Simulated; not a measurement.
Born–Oppenheimer molecular dynamics of ClH3Sn (5 atoms, charge 0, multiplicity 1). It starts at the highest image of a converged band, a first-order saddle point between two minima.

Computed with RKS CAM-B3LYP-D4/def2-SVP.

```json
{
 "ensemble": "NVE (velocity Verlet)",
 "time step": "0.5 fs",
 "steps asked": "200",
 "starting velocities drawn for": "300 K",
 "seed": "2589"
}
```

Frames 5 fs apart, positions in Å, forces in eV/Å.

Velocities at 15.0 fs (Å/ps):

```
Sn -0.10 -0.01 -0.79
Cl 0.64 0.34 0.39
H 15.79 2.81 54.33
H -1.99 -16.44 18.92
H -25.12 2.92 5.85
```

```xyz
5
Properties=species:S:1:pos:R:3:forces:R:3 time_fs=15.0 energy_less_start_eV=-0.125 T=621
Sn 0.244 -0.005 -0.441 -0.40 1.01 -1.88
Cl 1.316 0.007 2.000 -0.29 -0.22 2.45
H 1.846 0.098 0.832 1.24 0.12 -0.84
H -0.745 1.435 -0.011 0.05 -0.56 -0.07
H -0.922 -1.249 -0.506 -0.60 -0.35 0.34
5
Properties=species:S:1:pos:R:3:forces:R:3 time_fs=20.0 energy_less_start_eV=-0.362 T=1232
Sn 0.243 -0.004 -0.447 -0.75 -0.41 -1.56
Cl 1.317 0.008 2.011 0.73 -0.06 0.46
H 2.105 0.134 0.943 -0.14 -0.06 0.76
H -0.761 1.312 0.080 -0.25 0.18 0.07
H -1.082 -1.245 -0.436 0.40 0.36 0.27
5
Properties=species:S:1:pos:R:3:forces:R:3 time_fs=25.0 energy_less_start_eV=-0.441 T=1437
Sn 0.241 -0.004 -0.456 -1.03 -0.44 -1.05
Cl 1.323 0.008 2.029 1.70 0.07 -0.43
H 2.360 0.160 1.156 -1.24 -0.20 1.37
H -0.827 1.217 0.184 -0.08 0.36 0.01
H -1.166 -1.176 -0.302 0.65 0.22 0.11
5
Properties=species:S:1:pos:R:3:forces:R:3 time_fs=30.0 energy_less_start_eV=-0.561 T=1745
Sn 0.236 -0.005 -0.467 -0.75 0.68 -0.48
Cl 1.335 0.008 2.046 -1.38 -0.32 1.24
H 2.483 0.160 1.595 1.61 0.18 -0.58
H -0.902 1.198 0.284 0.49 0.03 -0.31
H -1.112 -1.069 -0.140 0.03 -0.58 0.13
5
Properties=species:S:1:pos:R:3:forces:R:3 time_fs=35.0 energy_less_start_eV=-0.457 T=1479
Sn 0.230 -0.005 -0.479 -0.52 0.61 -0.28
Cl 1.345 0.007 2.070 2.77 0.25 0.40
H 2.739 0.172 1.958 -2.72 -0.35 0.07
H -0.874 1.194 0.317 0.44 0.09 -0.30
H -1.037 -1.083 0.053 0.02 -0.60 0.11
5
Properties=species:S:1:pos:R:3:forces:R:3 time_fs=40.0 energy_less_start_eV=-0.543 T=1703
Sn 0.223 -0.003 -0.491 -0.47 -0.65 -0.21
Cl 1.368 0.007 2.097 -2.79 -0.32 0.19
H 2.557 0.126 2.329 2.81 0.27 0.24
H -0.750 1.217 0.285 -0.11 0.41 0.07
H -0.945 -1.219 0.264 0.56 0.30 -0.29
5
Properties=species:S:1:pos:R:3:forces:R:3 time_fs=45.0 energy_less_start_eV=-0.464 T=1498
Sn 0.215 -0.003 -0.505 -0.16 -0.66 -0.16
Cl 1.383 0.006 2.127 1.96 0.10 1.60
H 2.639 0.102 2.696 -1.94 -0.13 -1.23
H -0.642 1.323 0.264 -0.18 0.10 0.12
H -0.736 -1.298 0.414 0.31 0.58 -0.33
5
Properties=species:S:1:pos:R:3:forces:R:3 time_fs=50.0 energy_less_start_eV=-0.473 T=1517
Sn 0.207 -0.004 -0.518 0.24 0.58 -0.52
Cl 1.406 0.005 2.165 -0.90 -0.11 0.10
H 2.466 0.065 2.845 1.04 0.12 0.29
H -0.571 1.445 0.265 0.02 -0.57 -0.08
H -0.462 -1.257 0.497 -0.40 -0.02 0.21
5
Properties=species:S:1:pos:R:3:forces:R:3 time_fs=55.0 energy_less_start_eV=-0.391 T=1305
Sn 0.199 -0.003 -0.533 0.36 0.46 -0.74
Cl 1.426 0.003 2.206 0.73 -0.04 1.18
H 2.452 0.050 3.035 -0.49 0.09 -0.75
H -0.501 1.449 0.256 -0.09 -0.38 0.06
H -0.271 -1.210 0.620 -0.52 -0.13 0.25
5
Properties=species:S:1:pos:R:3:forces:R:3 time_fs=60.0 energy_less_start_eV=-0.342 T=1180
Sn 0.192 -0.003 -0.549 0.30 -0.80 -0.23
Cl 1.447 0.001 2.252 1.01 -0.03 1.37
H 2.448 0.061 3.129 -0.68 0.11 -0.91
H -0.457 1.376 0.264 -0.34 0.35 0.34
H -0.197 -1.181 0.782 -0.30 0.37 -0.58
5
Properties=species:S:1:pos:R:3:forces:R:3 time_fs=65.0 energy_less_start_eV=-0.383 T=1284
Sn 0.185 -0.003 -0.565 0.03 -0.22 0.20
Cl 1.471 -0.001 2.304 -0.95 -0.20 -0.44
H 2.409 0.111 3.120 1.29 0.28 0.85
H -0.482 1.361 0.338 -0.10 0.08 -0.06
H -0.199 -1.080 0.824 -0.27 0.05 -0.55
5
Properties=species:S:1:pos:R:3:forces:R:3 time_fs=70.0 energy_less_start_eV=-0.314 T=1111
Sn 0.179 -0.004 -0.581 -0.02 0.93 -0.02
Cl 1.492 -0.004 2.355 1.84 0.27 1.74
H 2.558 0.204 3.214 -1.67 -0.25 -1.55
H -0.532 1.367 0.398 0.18 -0.26 -0.51
H -0.267 -0.976 0.755 -0.33 -0.68 0.34
```

Of the whole run (100 fs, mean temperature of the second half 1443 K): The conserved energy stayed within 0.36 meV per atom of its start (net change -0.3 meV per atom), so the integration is sound. The kinetic energy rose, since the run started high on the potential surface and went downhill. It ends in pieces (ClH + H2Sn), so much of that is their flight and rotation, not heat. A run of 0.1 ps of so small a system gives no equilibrium averages. The orbitals stay closed-shell, which can raise the energy where a bond breaks towards radicals; this wasn't checked here.

Time of the run: 6.3 min on 1 thread of Arm Neoverse V2 (shared host), peak memory 0.12 GiB.
